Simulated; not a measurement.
Reactions of `C[SiH](Cl)B[SiH3]`.

Gas-phase electronic energies from the program, PBE0-D4/def2-TZVP geometries. CBS: MP2 limit from def2 TZ/QZ plus the TZ coupled-cluster correction, frozen cores. This one scheme is used for every species. DFT in def2-TZVPP. Triplets are unrestricted, without spin–orbit coupling. Each species was taken in one conformer, which may not be the lowest. Close contacts that the SMILES don't draw, and that count in the energies: Cl···B 2.25 Å in `B[SiH2][SiH](C)Cl`.

```json
{"reaction": "`C[SiH](Cl)B[SiH3]` → `B[SiH2][SiH](C)Cl`", "r2SCAN-D4 (kJ/mol)": "-16", "PBE-D4 (kJ/mol)": "-27", "CCSD(T)/CBS(def2) (kJ/mol)": "-9"}
{"reaction": "`C[SiH](Cl)B[SiH3]` → `[SiH3]B[SiH2]Cl` + `[CH2]` (triplet)", "r2SCAN-D4 (kJ/mol)": "464", "PBE-D4 (kJ/mol)": "490", "CCSD(T)/CBS(def2) (kJ/mol)": "484"}
{"reaction": "`C[SiH](Cl)B[SiH3]` + `CC(=O)[SiH3]` → `CC(=O)[SiH2][SiH3]` + `B[SiH](C)Cl`", "r2SCAN-D4 (kJ/mol)": "-14", "PBE-D4 (kJ/mol)": "-16", "CCSD(T)/CBS(def2) (kJ/mol)": "-12"}
{"reaction": "`C[SiH](Cl)B[SiH3]` + `N=CF` → `F/C=N\\B[SiH3]` + `C[SiH2]Cl`", "r2SCAN-D4 (kJ/mol)": "-143", "PBE-D4 (kJ/mol)": "-141", "CCSD(T)/CBS(def2) (kJ/mol)": "-130"}
{"reaction": "`C[SiH](Cl)B[SiH3]` + `CNC(C)=O` → `CC(=O)N(C)C` + `[SiH3]B[SiH2]Cl`", "r2SCAN-D4 (kJ/mol)": "79", "PBE-D4 (kJ/mol)": "76", "CCSD(T)/CBS(def2) (kJ/mol)": "78"}
{"reaction": "`C[SiH](Cl)B[SiH3]` + H–F → `C[SiH](F)B[SiH3]` + HCl", "r2SCAN-D4 (kJ/mol)": "-34", "PBE-D4 (kJ/mol)": "-26", "CCSD(T)/CBS(def2) (kJ/mol)": "-29"}
{"reaction": "`C[SiH](Cl)B[SiH3]` + `C#CO` → `C#CO[SiH3]` + `B[SiH](C)Cl`", "r2SCAN-D4 (kJ/mol)": "-89", "PBE-D4 (kJ/mol)": "-73", "CCSD(T)/CBS(def2) (kJ/mol)": "-96"}
{"reaction": "`C[SiH](Cl)B[SiH3]` + `O=CBF` → `O=CB(F)[SiH3]` + `B[SiH](C)Cl`", "r2SCAN-D4 (kJ/mol)": "15", "PBE-D4 (kJ/mol)": "15", "CCSD(T)/CBS(def2) (kJ/mol)": "16"}
{"reaction": "`C[SiH](Cl)B[SiH3]` → `B[SiH](C)Cl` + `[SiH2]`", "r2SCAN-D4 (kJ/mol)": "253", "PBE-D4 (kJ/mol)": "243", "CCSD(T)/CBS(def2) (kJ/mol)": "230"}
{"reaction": "`C[SiH](Cl)B[SiH3]` + `O[SiH3]` → `[SiH3]BO[SiH3]` + `C[SiH2]Cl`", "r2SCAN-D4 (kJ/mol)": "-146", "PBE-D4 (kJ/mol)": "-139", "CCSD(T)/CBS(def2) (kJ/mol)": "-148"}
```

Largest T1 diagnostic: 0.015, for `O=CB(F)[SiH3]`.

Wall-clock times of runs on species here (2 to 15 atoms): PBE-D4/def2-TZVPP single point (22 runs), 0.2 to 9.5 s each on 2 to 4 threads, plus one NVIDIA H100 GPU for one of the runs; PBE0-D4/def2-TZVP vibrational analysis (20 runs), 0.9 s to 5.4 min each on 2 to 4 threads, plus one NVIDIA H100 GPU for one of the runs. They ran on various AMD EPYC, Arm Neoverse and Intel Xeon processors (where recorded). Some hosts and some GPUs were shared, so the times are rough. The program was a development build.
